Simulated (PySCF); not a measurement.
The group X on formyl-X is varied. Isolated molecules, 0 K electronic values unless said otherwise. One relaxed conformer stands for each flexible species; it need not be the lowest. Strings in code marks are SMILES.

The four lowest singlet excitations (Tamm–Dancoff). All values below come from PySCF with B3LYP-D3(BJ)/def2-TZVP. B3LYP has the VWN-RPA correlation part, as in Gaussian. Excitations are Tamm–Dancoff values on a coarser integration grid. The basis has no diffuse functions, so Rydberg states are missing or too high.

```csv
state,energy (eV),wavelength (nm),oscillator strength
S1,3.23,384,0.000
S2,6.55,189,0.023
S3,6.66,186,0.028
S4,6.99,177,0.000
```

Task: Identify which member gives these states.
A) `O=C[SiH3]`
B) `NC(=O)C=O` (O–C–C–O torsion 180°)
C) `O=CC(F)F` (O–C–C–F torsion 122°)
D) `O=CB(O)O`

Result: D, `O=CB(O)O`
